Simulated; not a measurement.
Species: No. Configuration: [Rn] 5f13.5 6d1 7s1.5 (fractional occupations, a model configuration).

All-electron calculation, scalar-relativistic Kohn-Sham, r2SCAN, spin-unpolarised, spherical densities, finite nucleus; meta-GGA in the generalised Kohn-Sham scheme; Fermi nuclear charge, rms radius 5.9 fm (estimated from 0.836 A^(1/3) + 0.57 fm). Program: a radial shooting solver on a logarithmic mesh with Libxc functionals.

Energy parts (hartree):
part                       energy
total                 -36545.8900
kinetic                45166.5536
electron-nucleus      -94541.2477
Hartree                13400.2491
exchange-correlation    -571.4450

Orbitals (lengths in bohr, moments of r in powers of bohr; r(max) is where P^2 peaks; r(90%) holds 90 % of the orbital's charge):
\begin{tabular}{lrrrrr}
orbital & occ. & eigenvalue (hartree) & r(90%) & <r^4> & r(max) \\ \hline
1s & 2 & -5516.019 & 0.0218 & 1.106e-07 & 0.006631 \\
2s & 2 & -1076.250 & 0.0765 & 0.00001432 & 0.04083 \\
2p & 6 & -856.6308 & 0.0770 & 0.00001474 & 0.03612 \\
3s & 2 & -280.9864 & 0.186 & 0.0005031 & 0.1165 \\
3p & 6 & -221.2538 & 0.199 & 0.0006589 & 0.1220 \\
3d & 10 & -177.4196 & 0.188 & 0.0005190 & 0.1005 \\
4s & 2 & -76.01067 & 0.386 & 0.009654 & 0.2584 \\
4p & 6 & -56.54132 & 0.426 & 0.01424 & 0.2812 \\
4d & 10 & -39.74971 & 0.450 & 0.01749 & 0.2838 \\
4f & 14 & -23.01518 & 0.451 & 0.01742 & 0.2425 \\
5s & 2 & -17.66976 & 0.771 & 0.1563 & 0.5249 \\
5p & 6 & -11.43131 & 0.882 & 0.2676 & 0.5890 \\
5d & 10 & -5.61513 & 1.04 & 0.5091 & 0.6542 \\
6s & 2 & -2.48410 & 1.72 & 3.837 & 1.098 \\
6p & 6 & -1.04857 & 2.25 & 11.31 & 1.345 \\
5f & 13.5 & -0.32264 & 1.66 & 4.104 & 0.7808 \\
7s & 1.5 & -0.17403 & 5.50 & 391.2 & 3.094 \\
6d & 1 & -0.02909 & 6.58 & 965.9 & 2.240 \\
\end{tabular}

The highest occupied level is 6d at -0.791 eV. Summed over all electrons, <r^2> = 92.31 bohr^2, which gives a Langevin (diamagnetic) susceptibility term of -73.1 x 10^-6 cm^3/mol.

The run behind this took 0.12 s on one thread (processor not recorded).
